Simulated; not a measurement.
Cost and result up the ladder for cis-ReMe(CO)4(PMe2Ph) (C₁₃H₁₄O₄PRe) (33 atoms). The state is a singlet with charge 0. Geometry: r2SCAN-D4/def2-SVP.

```xyz
33

C    -3.036    1.300   -0.685
C     0.890    2.602    0.351
C    -1.601   -1.591   -0.117
C    -0.444   -0.605    2.314
C     1.205   -1.035   -0.009
C     2.088   -0.312   -0.826
C     3.309   -0.869   -1.219
C     3.663   -2.153   -0.800
C     2.790   -2.883    0.014
C     1.570   -2.329    0.406
C    -1.445    3.838   -0.701
C    -1.750    2.299    1.632
C    -0.554    1.524   -2.052
O     1.951    2.948    0.662
O    -1.774    4.893   -1.033
O    -2.321    2.396    2.629
O    -0.449    1.184   -3.148
P    -0.418   -0.331    0.499
Re   -0.921    2.026   -0.157
H    -3.552    0.856    0.183
H    -3.031    0.546   -1.488
H    -3.659    2.140   -1.031
H    -1.332   -2.595    0.243
H    -2.615   -1.334    0.220
H    -1.591   -1.585   -1.217
H    -1.438   -0.338    2.702
H    -0.225   -1.651    2.574
H     0.303    0.052    2.785
H     1.822    0.695   -1.154
H     3.985   -0.290   -1.855
H     4.619   -2.587   -1.106
H     3.061   -3.889    0.346
H     0.902   -2.919    1.041
```

The program on 2 threads of AMD EPYC 7R13 on a shared host and a share (18 GiB) of an NVIDIA H100 80GB HBM3. Times are rough, and most runs start from the orbitals of an earlier one. No level here is sound enough to serve as a yardstick. Binding counts from free atoms at the same level (C triplet, O triplet, P quartet, Re sextet, H doublet; other spins of the atoms weren't run), without zero-point energy or a counterpoise term.

In the def2 sets Re takes a core potential; there is no spin–orbit coupling. Single mean-field runs in def2-TZVP are fitted with def2-universal-jkfit. No other spin state of charge 0 was run.

Run but left out: MP2/def2-SVP (restricted singlet, unstable towards broken spin symmetry).

| level | functions | wall time | binding energy per atom (eV) | remarks |
| --- | --- | --- | --- | --- |
| r2SCAN-D4/def2-TZVP | 688 | 7 s | 4.91 | restricted SCF unstable in HF |
| PBE-D4/def2-SVP | 358 | 9 s | 5.13 | restricted SCF unstable in HF |
| PBE-D4/def2-TZVP (with forces) | 688 | 9.5 s | 5.09 | restricted SCF unstable in HF |
| PBE0-D4/def2-SVP | 358 | 11 s | 4.97 | restricted SCF unstable in HF |
| revPBE-D4/def2-TZVP | 688 | 11 s | 4.96 | restricted SCF unstable in HF |
| PBE0-D4/def2-TZVP | 688 | 12 s | 4.93 | restricted SCF unstable in HF |
